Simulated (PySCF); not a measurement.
Q: What does the PBE0-D3(BJ)/def2-SVP structure of InChI=1S/C2H11N3Si3/c1-2-8-4-6-3-7-5-8/h2-5,8H,1,6-7H2 look like in three dimensions?

A: 
```xyz
19
C2H11N3Si3 angstrom
C      3.0275   -0.0303   -0.8881
C      1.9967    0.2675   -0.0878
Si     0.2271   -0.1245   -0.5316
N     -0.6885    1.3612   -0.5917
Si    -2.4119    1.4707   -0.4401
N     -2.9307   -0.1392   -0.0311
Si    -2.1669   -1.3083    1.0081
N     -0.4679   -1.1466    0.7008
H      2.8785   -0.5326   -1.8516
H      4.0648    0.2079   -0.6257
H      2.2081    0.7710    0.8662
H      0.2464   -0.8085   -1.8628
H     -0.1463    2.2189   -0.6357
H     -2.7435    2.5158    0.5822
H     -3.1426    1.8394   -1.6953
H     -3.7663   -0.4629   -0.5081
H     -2.4194   -1.1035    2.4714
H     -2.7532   -2.6391    0.6459
H      0.1860   -1.6235    1.3144
```

Orientation and origin are arbitrary. Atoms count from 1 in this order. Si5 (SiH2 silicon) is distorted tetrahedral (angles from 105.0° to 115.3°). The 6-membered ring Si3–N4–Si5–N6–Si7–N8 has internal angles of 105.0° to 129.1°; it is puckered, 0.23 Å rms from its mean plane, widest ring torsion 40°. Si3 (SiH silicon) is tetrahedral (angles from 107.2° to 111.4°). N4 (nitrogen bridging silicon atoms) is planar (angles 124.9°, 118.8° and 116.1°, sum 359.8°, 0.04 Å off the plane of its three neighbours).

Bonds between heavy atoms (Å): C1=C2 1.338, C2–Si3 1.866, Si3–N4 1.746, N4–Si5 1.733, Si5–N6 1.740, N6–Si7 1.741, Si7–N8 1.734, Si3–N8 1.745.

Method used: PBE0-D3(BJ)/def2-SVP geometry optimisation, gas phase (PySCF).

Point group: Cs (tolerance 0.08 Å). Stationary, but not proved a minimum. One conformer, not necessarily the lowest (C1–C2–Si3–N4 -120°, C2–Si3–N4–Si5 -159°, Si3–N4–Si5–N6 7°, N4–Si5–N6–Si7 38°, Si5–N6–Si7–N8 -39°).

The PBE0-D3(BJ)/def2-SVP geometry optimisation behind this (19 atoms in its input) needed 4.6 min of wall time on one thread of AMD EPYC 7R43, with a peak memory of 0.78 GiB. The host was shared with other jobs, which can slow a run.
